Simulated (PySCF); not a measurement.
Labels have come off several samples. The candidates:

A. SMILES CC=P1(CC)CC1
B. `InChI=1S/C8H12P2/c1-6(2)8-7(3)9-4-5-10-8/h4-6H,1-3H3`
C. `Cc1ccpc(C(C)C)p1`
D. `[H]/N=C\c1cccc(O)c1`

Spectrum 1. 1H NMR (300 MHz, computed): δ 9.38 (m, 1H), 8.34 (m, 1H), 3.54 (m, 1H), 2.99 (m, 3H), 1.68 (d, 6H). 13C{1H} NMR (computed): δ 238.0 (C), 178.7 (C), 162.5 (CH), 138.9 (CH), 46.5 (CH), 33.9 (CH3), 28.9 (CH3).

Spectrum 2. 1H NMR (300 MHz, computed): δ 9.71 (m, 1H), 9.48 (m, 1H), 3.57 (m, 1H), 3.08 (m, 3H), 1.64 (d, 6H). 13C{1H} NMR (computed): δ 195.0 (C), 174.2 (C), 166.0 (CH), 166.0 (CH), 37.6 (CH), 30.9 (CH3), 28.3 (CH3).

Spectrum 3. 1H NMR (300 MHz, computed): δ 11.80 (br s, 1H), 8.32 (s, 1H), 7.72 (m, 1H), 7.41 (d, 1H), 7.26 (d, 1H), 6.62 (s, 1H), 4.43 (br s, 1H). 13C{1H} NMR (computed): δ 170.9 (CH), 164.7 (C), 139.1 (C), 136.0 (CH), 123.0 (CH), 120.5 (CH), 119.0 (CH).

Spectrum 4. 1H NMR (300 MHz, computed): δ 2.18 (m, 1H), 1.80 (m, 3H), 1.42 (m, 2H), 1.34 (m, 2H), 1.25 (m, 3H), 1.02 (m, 2H). 13C{1H} NMR (computed): δ 32.1 (CH2), 29.5 (CH), 17.2 (CH3), 16.7 (CH2), 11.6 (CH3).

[PySCF 2.14: shielding tensors at PBE0/pcSseg-1 (GIAO); GFN2-xTB structure; one conformer; rapidly exchanging positions averaged; non-relativistic Hamiltonian; isolated molecule]

δ = σ(ref) − σ, references computed at the same level: TMS for 1H (σ = 31.72 ppm), 13C (σ = 186.93 ppm). Splittings of carbon signals by F and P are missing where no couplings were computed. Where no couplings were computed, multiplicities follow the n + 1 count of equivalent neighbours, and m marks all less simple cases (inequivalent or close neighbours, rings, F or P nearby). Shifts are as computed. Against solution values, carbons near 30 ppm lie about +3 ppm off and those near 130 ppm about +5 ppm. Of 1211 compounds with measured shifts, 218 miss one by over three times the rms of a fit or turn the order of signals round; such compounds aren't used in these exercises. OH and NH positions are gas-phase values without hydrogen bonding to other molecules.

Which spectrum belongs to which compound?

Results:

1–C, 2–B, 3–D, 4–A.

- Spectrum 1 (C): 7 13C signals; δC 138.9 is an aromatic CH; δC 46.5 is an sp3 CH on an aromatic ring.
- Spectrum 2 (B): 7 13C signals; δC 37.6 is an sp3 CH on an aromatic ring; δC 30.9 is a methyl carbon.
- Spectrum 3 (D): 7 13C signals; δC 164.7 is an aromatic carbon bearing oxygen; δC 136.0 is an aromatic CH.
- Spectrum 4 (A): 5 13C signals; δC 17.2 is a methyl carbon; δC 16.7 is a three-membered-ring carbon.

Timing: 4 timed runs behind this (PBE0/pcSseg-1 NMR shielding; inputs of 16 to 22 atoms) needed 28 s to 2.7 min of wall time each, on one thread of Arm Neoverse V2 (where recorded). Some hosts were shared, so the times are rough.
